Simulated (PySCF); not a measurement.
A series of related compounds: `C[P@](=S)(C(F)=C(F)F)C1CC1`, C$_{6}$H$_{8}$F$_{3}$PS; `FC(=C([P@@H](CN(C)C)=S)F)F`, C$_{5}$H$_{9}$F$_{3}$NPS; `InChI=1S/C2H2F3PS/c3-1(4)2(5)6-7/h6H2`; SMILES FC(F)=C(F)[P@@H](=S)CCP, C$_{4}$H$_{7}$F$_{3}$P$_{2}$S; SMILES C[P@@H](=S)C(F)=C(F)F, C$_{3}$H$_{4}$F$_{3}$PS; SMILES FC(=C([P@H](CCC)=S)F)F, C$_{5}$H$_{8}$F$_{3}$PS.

Level of theory: shielding tensors at PBE0/pcSseg-1 (GIAO), GFN2-xTB geometry, in PySCF 2.14 (relativity neglected, one averaged value for each set of equivalent atoms, in vacuum, one conformer).

Scale: 33S against CS2 (reference shieldings calculated alike).

How does the 33S shift change along the series?

Results:


| compound | change | δ (ppm) | HOMO–LUMO gap (eV) |
| --- | --- | --- | --- |
| C[P@](=S)(C(F)=C(F)F)C1CC1 | H replaced by cPr | -311 | 6.41 |
| CN(C)C[P@@H](=S)C(F)=C(F)F | CH3 replaced by CH2NMe2 | -222 | 6.21 |
| FC(F)=C(F)[PH2]=S | CH3 replaced by H | -300 | 6.20 |
| FC(F)=C(F)[P@@H](=S)CCP | CH3 replaced by C2H4PH2 | -287 | 6.16 |
| C[P@@H](=S)C(F)=C(F)F | base | -229 | 6.23 |
| CCC[P@H](=S)C(F)=C(F)F | CH3 replaced by nPr | -279 | 6.27 |

Cost: 6 timed runs behind this (PBE0/pcSseg-1 NMR shielding; inputs of 9 to 20 atoms) took 44 s to 2.6 min of wall time each (median 67 s), on one thread of Intel Xeon Platinum 8488C (where recorded). Some hosts were shared, so the times are rough.
